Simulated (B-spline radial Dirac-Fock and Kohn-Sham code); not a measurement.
Muonic X-ray lines of ²⁴²Cm

Nucleus: ²⁴²Cm, Fermi distribution (skin thickness 2.3 fm), rms radius 5.8285 fm (measured, Angeli and Marinova 2013).

Level of theory: the Dirac equation of a negative muon with reduced mass in the field of a spherical finite nucleus, with the Uehling potential to all orders; nuclear polarisation, deformation, hyperfine structure, self-energy, higher-order vacuum polarisation, relativistic recoil and electron screening are left out; an atomic code on a B-spline grid. For strongly deformed nuclei the low levels mix with nuclear rotations, which this model lacks.

```csv
transition,energy (keV),"point nucleus, no QED (keV)"
2p3/2 → 1s1/2,6750,23560
2p1/2 → 1s1/2,6496,22390
3p3/2 → 1s1/2,10110,27240
3d5/2 → 2p3/2,3256,3771
3d3/2 → 2p1/2,3433,4848
4f7/2 → 3d5/2,1290,1287
4f5/2 → 3d3/2,1351,1356
5g9/2 → 4f7/2,593.7,590.6
6h11/2 → 5g9/2,320.7,319.4
```

The 2p fine-structure splitting is 254.0 keV, and 2s lies 1779 keV above 2p1/2.

Values without a named source are computed, but for edge energies of neutral atoms, which are taken from tables.
